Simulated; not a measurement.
Results of a calculation; reference values are marked as such.
All-electron atom: the thorium ion Th68+ in [Ar] 3d4. Level of theory: scalar-relativistic Kohn-Sham, PBE, spin-polarised, spherical densities, finite nucleus; open shells are filled with parallel spins first (spin-orbit coupling, left out, can overturn this in heavy ions); Fermi nuclear charge, rms radius 5.7848 fm (a radial shooting solver on a logarithmic mesh with Libxc functionals).

Radial electron density D(r) = 4 pi r^2 rho(r):

```
   r/bohr * D(r) (the largest magnitude, 165, reaches the edge; | marks zero)
0.0006898 |   *
0.0007654 |    *
0.0008561 |    *
0.0009499 |     *
 0.001063 |      *
 0.001179 |       *
 0.001319 |        *
 0.001463 |          *
 0.001624 |           *
 0.001816 |             *
 0.002015 |               *
 0.002254 |                 *
 0.002501 |                   *
 0.002797 |                     *
 0.003104 |                        *
 0.003472 |                          *
 0.003852 |                             *
 0.004274 |                               *
 0.004781 |                                  *
 0.005305 |                                    *
 0.005934 |                                      *
 0.006584 |                                        *
 0.007364 |                                         *
 0.008171 |                                          *
  0.00914 |                                          *
  0.01014 |                                          *
  0.01125 |                                         *
  0.01259 |                                        *
  0.01397 |                                      *
  0.01562 |                                     *
  0.01733 |                                    *
  0.01939 |                                     *
  0.02151 |                                      *
  0.02406 |                                        *
   0.0267 |                                           *
  0.02963 |                                              *
  0.03314 |                                                  *
  0.03677 |                                                     *
  0.04113 |                                                      *
  0.04563 |                                                     *
  0.05104 |                                                  *
  0.05664 |                                              *
  0.06335 |                                        *
  0.07029 |                                  *
  0.07799 |                               *
  0.08724 |                             *
   0.0968 |                              *
   0.1083 |                                *
   0.1201 |                                 *
   0.1344 |                                 *
   0.1491 |                              *
   0.1668 |                         *
   0.1851 |                  *
   0.2053 |            *
   0.2297 |      *
   0.2548 |   *
    0.285 | *
   0.3163 |*
   0.3538 *
   0.3925 *
   0.4391 *
   0.4872 *
```

D(r) has 3 maxima, at r = 0.00892, 0.0418, 0.126 bohr, and minima at 0.0182, 0.0886 bohr, inside which lie 1.87, 10.90 electrons.

Time and hardware: the calculation behind this needed 0.12 s (wall time) on one thread (processor not recorded).
